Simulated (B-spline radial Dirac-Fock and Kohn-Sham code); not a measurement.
## Bk³⁺: non-radiative channels of the 4p1/2 vacancy

System: Bk³⁺, 1s2 2s2 2p6 3s2 3p6 3d10 4s2 4p6 4d10 4f14 5s2 5p6 5d10 5f8 6s2 6p6, inside a Watson sphere of charge -3 and radius 2.7 Å (a model of the Madelung potential; inside it an electron's potential energy is raised by 16.0 eV).

Level of theory: independent-particle rates on relativistic LDA orbitals of the hole state (multipoles up to L = 3, Coulomb Auger matrix elements, transition energies from Dirac-Fock); a B-spline atomic structure program. Kinetic energies are configuration averages from the vacuum level; the two-hole energies are estimated from single-hole states.

```csv
transition,kinetic energy (eV),width (meV),share (%)
N2-N3O3,20.15,360,2.9
N2-N4N6,39.04,624,5.1
N2-N4N7,50.35,1980,16.2
N2-N5N6,92.66,856,7.0
N2-N5N7,110.3,242,2.0
N2-N3O4,136.7,249,2.0
N2-N3O5,149.0,359,2.9
N2-N4O1,157.1,739,6.0
N2-N5O1,213.8,115,0.9
N2-N4O2,235.2,610,5.0
N2-N5O2,291.4,499,4.1
N2-N4O3,314.6,683,5.6
N2-N4O4,432.3,365,3.0
N2-N4O5,443.9,512,4.2
N2-N6N7,496.0,205,1.7
N2-N4P1,517.0,145,1.2
N2-N4O7,570.9,119,1.0
N2-N6O1,603.8,113,0.9
N2-N6O2,681.8,420,3.4
N2-N7O2,696.5,638,5.2
N2-N6O4,878.8,131,1.1
N2-N6O5,890.7,127,1.0
N2-N7O4,893.4,289,2.4
N2-O2O5,1077.1,109,0.9
```

Coster-Kronig rates are the weakest part of this model and often come out 1.5 to 2.5 times too large. Super-Coster-Kronig decay this fast strains the one-particle picture, and such widths tend to come out too large. The listed channels hold 86 % of the non-radiative rate. Summed by principal shells, of 12.2 eV in all: NNO 56.8 %, NNN 32.4 %, NNP 6.1 %, NOO 4.0 %, NOP 0.7 %.

Values without a named source are computed, but for edge energies of neutral atoms, which are taken from tables.
